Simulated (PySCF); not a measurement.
Species: C₃H₁₁NSi₂.
Atom-mapped SMILES: `[NH2:1][CH2:2][SiH:3]1[CH2:4][SiH2:5][CH2:6]1`

NICS is the negative of the GIAO shielding at a point without a nucleus: at the ring centre (0) and 1 Å above and below it (1); zz is the component along the ring normal. Level: GIAO PBE0/pcSseg-1 (PySCF, non-relativistic, gas phase) on the GFN2-xTB geometry, one conformer.

Ring bond lengths (Å), with Mayer bond orders in brackets: Si3–C4 1.916 (0.91), C4–Si5 1.917 (0.92), Si5–C6 1.920 (0.91), C6–Si3 1.922 (0.91).

Problem. What do the NICS probes read (ppm)?

Solution. 
```csv
ring,type,NICS(0),"NICS(1), two faces","NICS(1)zz, two faces",rms pucker (Å),"centre to ring atoms, mean (Å)"
Si3–C4–Si5–C6,4-membered ring with 2 Si; formal bonds all single,0.6,-0.9 / -0.9,5.1 / 3.5,0.04,1.36
```

Problem. What can be read from them?

Solution. 
- Si3–C4–Si5–C6: mean NICS(1)zz 4.3 ppm, deshielded. Si3, C4, Si5, C6 have four or more neighbours, so the value isn't read as a sign of a π ring current.

Problem. What are the shieldings of the ring atoms and their hydrogens in the same run (means over atoms taken as equivalent)?

Solution. 
```csv
atoms,environment,σ isotropic (ppm),"principal values of the symmetric part, first atom (ppm)"
Si3,SiH silicon,351.3,"300.3, 364.0, 389.6"
C4 (×2),sp3 carbon bound to silicon,191.1,"165.9, 198.6, 207.5"
Si5,SiH2 silicon,386.4,"360.6, 369.0, 429.7"
H on Si3,Si–H hydrogen,26.54,"23.6, 24.4, 31.6"
H on C4 (×2),methylene hydrogen,30.99,"26.0, 28.3, 37.4"
H on C4 (×2),methylene hydrogen,31.05,"27.0, 27.8, 38.6"
H on Si5,Si–H hydrogen,26.89,"24.4, 24.6, 31.7"
H on Si5,Si–H hydrogen,26.82,"23.6, 24.5, 32.4"
```

Shape of the structure used: `[NH2:1][CH2:2][SiH:3]1[CH2:4][SiH2:5][CH2:6]1`: N1–C2–Si3–C4 -44°, H–N1–C2–Si3 180°, H–N1–C2–Si3 -62°.

The PBE0/pcSseg-1 NMR shielding run behind this (17 atoms in its input) took 67 s of wall time on one thread of Intel Xeon at 2.5 GHz, with a peak memory of 0.78 GiB. The host was shared with other jobs, which can slow a run.
